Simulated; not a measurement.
`CC(C)[NH][Ti]([OH])([OH])[OH]` + NH₃ → `[NH2][Ti]([OH])([OH])[OH]` + `CC(C)N`  (ligand exchange at a Ti–N bond)

Isolated molecules relaxed with PBE0-D4/def2-TZVP; ΔE leaves out vibrations. CBS: MP2 limit from def2 TZ/QZ plus the TZ coupled-cluster correction, frozen cores. This one scheme is used for every species. Functionals use def2-TZVPP. B3LYP here is the variant with VWN-RPA as its local correlation; programs differ in this. HSE06 is defined as in plane-wave codes. For Ti outer-core shells are correlated without core-valence functions, which leaves a few kJ/mol of doubt a bond. Scalar relativity is left out up to krypton. Each species was taken in one conformer, which may not be the lowest.

```csv
level,ΔE (kJ/mol),difference from CCSD(T)/CBS
LDA (SPW92),8.4,-3.9
PBE-D4,9.7,-2.6
revPBE-D4,11.3,-1.0
B97M-V,8.5,-3.8
HSE06-D4,7.6,-4.7
CAM-B3LYP-D4,5.6,-6.7
PBE-QIDH,6.6,-5.7
PBE,2.0,-10.3
revPBE,-1.5,-13.8
BLYP,-2.3,-14.6
B3LYP,-2.3,-14.6
r2SCAN0,3.0,-9.3
HF/def2-SVP,-0.6,-12.9
MP2/def2-TZVPP,14.3,2.0
SCS-MP2/def2-TZVPP,10.0,-2.3
MP2/def2-QZVPP,14.3,2.0
CCSD(T)/CBS,12.3,0
```

Largest T1 diagnostic among the species: 0.024, so the coupled-cluster value is less sure than usual.

Leaving LDA and LC-ωPBE aside and taking each functional with its dispersion term where it has one, the values, not all of them listed here, spread over 6.8 kJ/mol, from B2PLYP to BLYP-D4. LDA lies +6.4 kJ/mol from PBE without D4. The D4 term adds +11.6 kJ/mol with B3LYP and +7.2 kJ/mol with PBE0; it sums over pairs of atoms, weighted by their polarisabilities, and B3LYP, whose exchange is more repulsive, gets the larger term.

CCSD(T)/CBS has its own doubt, a few kJ/mol and more with outer-core shells, so smaller differences from it don't rank the levels.

Wall-clock times of runs on species here (4 to 19 atoms): revPBE-D4/def2-TZVPP single point (4 runs), 0.56 to 2.7 s each on 2 to 4 threads, plus one NVIDIA H100 GPU for one of the runs; LC-wPBE/def2-TZVPP single point (4 runs), 0.75 to 3.5 s each on 2 to 4 threads, plus one NVIDIA H100 GPU for one of the runs; CCSD(T)/def2-QZVPP single point, 10 s on 2 threads; PBE0-D4/def2-TZVP vibrational analysis (3 runs), 7.5 s to 2.1 min each on 2 to 4 threads. They ran on AMD EPYC 7R13 or Arm Neoverse V2. The hosts and some GPUs were shared with other jobs. The program was a development build.
